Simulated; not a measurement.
Two isomers of C2H9ClSi2: A = `[SiH3]CC([SiH3])Cl`, B = `[SiH3]CC[SiH2]Cl`.

Gas-phase electronic energies from the program, PBE0-D4/def2-TZVP geometries. CBS: MP2 limit from def2 TZ/QZ plus the TZ coupled-cluster correction, frozen cores. DFT in def2-TZVPP. B3LYP here is the variant with VWN-RPA as its local correlation; programs differ in this. One conformer a species, not always the lowest.

A:

Z-matrix (Å, degrees):
```
Si
C 1 1.889
H 1 1.486 2 111.5
H 1 1.488 2 110.0 3 120.7
H 1 1.486 2 108.6 3 -119.9
C 2 1.514 1 114.9 3 -74.1
H 2 1.095 1 108.3 3 49.8
H 2 1.096 1 107.0 3 164.0
Cl 6 1.811 2 110.3 1 -174.9
Si 6 1.893 2 116.1 1 65.3
H 6 1.093 2 110.3 1 -59.9
H 10 1.484 6 108.6 2 54.7
H 10 1.489 6 109.5 2 -64.7
H 10 1.482 6 109.4 2 175.6
```

B:

```xyz
14

Si   -1.402    0.588   -1.176
C     0.087   -0.547   -0.996
C     1.153   -0.097    0.009
Si    0.623   -0.021    1.799
Cl   -0.280   -1.800    2.322
H    -2.227    0.601    0.061
H    -0.950    1.981   -1.448
H    -2.249    0.127   -2.307
H    -0.284   -1.543   -0.730
H     0.535   -0.650   -1.990
H     1.529    0.903   -0.243
H     2.022   -0.763   -0.035
H    -0.360    1.059    2.053
H     1.802    0.163    2.680
```

(1) Which isomer does CCSD(T)/CBS put lower? Give the gap. (Estimate.)

(2) Give E(B) − E(A) in kcal/mol with PBE-D4, B3LYP-D4, B3LYP, B2PLYP, ωB97M-V, MP2/def2-TZVPP, HF/def2-TZVPP. (Best estimate.)

Largest T1 diagnostic: 0.011.

## Answers

(1) Computed: B, by 38.3 kcal/mol.

(2) Computed: PBE-D4 -36.8, B3LYP-D4 -37.8, B3LYP -38.1, B2PLYP -38.4, ωB97M-V -38.8, MP2/def2-TZVPP -39.0, HF/def2-TZVPP -40.5. None reverses the order clearly.

From PBE to PBE0 (25 % exact exchange), in def2-TZVPP and without D4, E(B) − E(A) moves by −1.6 kcal/mol. In def2-TZVPP, CCSD(T) changes the Hartree–Fock value by +2.6 kcal/mol (the triples alone add +0.7 kcal/mol) and MP2 changes it by +1.4 kcal/mol.

Wall times of runs on species here (14 atoms): PBE0-D4/def2-TZVPP single point (2 runs), 1.8 to 2.5 s each; PBE-D4/def2-TZVPP single point (2 runs), 2 to 2.6 s each; B3LYP-D4/def2-TZVPP single point (2 runs), 2.2 to 3.4 s each; wB97M-V/def2-TZVPP single point (2 runs), 3.1 to 5.5 s each; CCSD(T)/def2-TZVPP single point (2 runs), 3.8 to 6 s each; PBE0-D4/def2-TZVP relaxation (2 runs), 17 to 20 s each. They ran on one NVIDIA H100 GPU, with 2 threads of AMD EPYC 7R13. The hosts and some GPUs were shared, so the times are rough. The program was a development build.
